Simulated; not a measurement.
At LXIX, configuration [Ne] 3s2 3p5.

Calculated with a radial shooting solver on a logarithmic mesh with Libxc functionals: Dirac Kohn-Sham, PBE, spin-unpolarised, spherical densities, finite nucleus; open shells fill j = l - 1/2 first; Fermi nuclear charge, rms radius 5.5391 fm.

Energy parts (eV):
total: -475523.79
kinetic: 582783.01
electron-nucleus: -1098126.59
Hartree: 45510.56
exchange-correlation: -5690.76

Orbitals (lengths in bohr, moments of r in powers of bohr; r(90%) holds 90 % of the orbital's charge):
1s1/2: occ. 2; eigenvalue (eV) -101394.0; r(90%) 0.0281
2s1/2: occ. 2; eigenvalue (eV) -22871.53; r(90%) 0.0990
2p1/2: occ. 2; eigenvalue (eV) -22275.95; r(90%) 0.0862
2p3/2: occ. 4; eigenvalue (eV) -19629.62; r(90%) 0.0980
3s1/2: occ. 2; eigenvalue (eV) -9045.145; r(90%) 0.227
3p1/2: occ. 2; eigenvalue (eV) -8819.769; r(90%) 0.217
3p3/2: occ. 3; eigenvalue (eV) -8119.869; r(90%) 0.236
3d3/2: occ. 0; eigenvalue (eV) -7822.509; r(90%) 0.207
3d5/2: occ. 0; eigenvalue (eV) -7664.346; r(90%) 0.212
4s1/2: occ. 0; eigenvalue (eV) -4764.561; r(90%) 0.413

The highest occupied level is 3p3/2 at -8119.9 eV. For comparison, the ionisation energy in NIST's Atomic Spectra Database is 8180 eV (theoretical). In exact Kohn-Sham theory the highest level is minus the ionisation energy, but local and semilocal functionals leave it too shallow, through self-interaction and a potential that decays too fast; potentials with the right tail come closer.

Beside tabulated values, note that spin-unpolarised runs miss the spin-polarisation part of the exchange energy of open shells.

The calculation behind this took 0.05 s of wall time on one thread (processor not recorded).
